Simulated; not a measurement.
Computed order of ionisation of potassium. At each step one electron was removed from each of the four highest sub-shells of the ion before, moves of one valence electron (up to charge 6) and the configuration listed by NIST were tried, and the lowest configuration was kept. Calculated with a radial shooting solver on a logarithmic mesh with Libxc functionals: Dirac Kohn-Sham, relativistic LDA (MacDonald-Vosko exchange, VWN5 correlation), spin-unpolarised, spherical densities, finite nucleus; Fermi nuclear charge, rms radius of each element as measured or else 0.836 A^(1/3) + 0.57 fm. Sub-shells are occupied by j as written (lower j first in brackets).

K: lowest configuration found [Ar] 4s1; NIST configuration same; margin to the next tried (eV) 1.619; IE (eV) 4.400; NIST IE (eV) 4.341; kind exp.
K+: lowest configuration found [Ar]; NIST configuration same; margin to the next tried (eV) 20.474; IE (eV) 31.911; NIST IE (eV) 31.625; kind exp.
K2+: lowest configuration found [Ne] 3s2 3p(1/2: 2, 3/2: 3); NIST configuration same; margin to the next tried (eV) 0.303; IE (eV) 46.836; NIST IE (eV) 45.803; kind semi-emp.
K3+: lowest configuration found [Ne] 3s2 3p(1/2: 2, 3/2: 2); NIST configuration same; margin to the next tried (eV) 0.334; IE (eV) 62.942; NIST IE (eV) 60.92; kind semi-emp.
K4+: lowest configuration found [Ne] 3s2 3p(1/2: 2, 3/2: 1); NIST configuration same; margin to the next tried (eV) 0.366; IE (eV) 80.101; NIST IE (eV) 82.7; kind semi-emp.
K5+: lowest configuration found [Ne] 3s2 3p(1/2: 2, 3/2: 0); NIST configuration same; margin to the next tried (eV) 0.400; IE (eV) 98.635; NIST IE (eV) 99.4; kind semi-emp.
K6+: lowest configuration found [Ne] 3s2 3p(1/2: 1, 3/2: 0); NIST configuration same; margin to the next tried (eV) 18.276; IE (eV) 117.62; NIST IE (eV) 117.6; kind exp.
K7+: lowest configuration found [Ne] 3s2; NIST configuration same; margin to the next tried (eV) 18.527; IE (eV) 155.90; NIST IE (eV) 154.87; kind semi-emp.
K8+: lowest configuration found [Ne] 3s1; NIST configuration same; margin to the next tried (eV) 290.13; IE (eV) 175.51; NIST IE (eV) 175.82; kind semi-emp.
K9+: lowest configuration found [Ne]; NIST configuration same; margin to the next tried (eV) 299.15; IE (eV) 504.38; NIST IE (eV) 503.7; kind semi-emp.
K10+: lowest configuration found [He] 2s2 2p(1/2: 2, 3/2: 3); NIST configuration same; margin to the next tried (eV) 3.173; IE (eV) 569.47; NIST IE (eV) 566; kind semi-emp.
K11+: lowest configuration found [He] 2s2 2p(1/2: 2, 3/2: 2); NIST configuration same; margin to the next tried (eV) 3.366; IE (eV) 637.21; NIST IE (eV) 631; kind semi-emp.
K12+: lowest configuration found [He] 2s2 2p(1/2: 2, 3/2: 1); NIST configuration same; margin to the next tried (eV) 3.568; IE (eV) 707.44; NIST IE (eV) 714.7; kind semi-emp.
K13+: lowest configuration found [He] 2s2 2p(1/2: 2, 3/2: 0); NIST configuration same; margin to the next tried (eV) 3.779; IE (eV) 783.93; NIST IE (eV) 786.3; kind semi-emp.

Reference values: NIST Atomic Spectra Database (exp. = measured, semi-emp. = semi-empirical, theory = theoretical value adopted there). Spin polarisation and multiplet splitting are left out, so open shells lie too high by an amount that depends on their filling.

Beside tabulated values, note that spin-unpolarised runs miss the spin-polarisation part of the exchange energy of open shells.

Timing: 15 timed runs behind this took 0.02 to 3.5 s of wall time each (median 0.04 s), on one thread (processor not recorded).
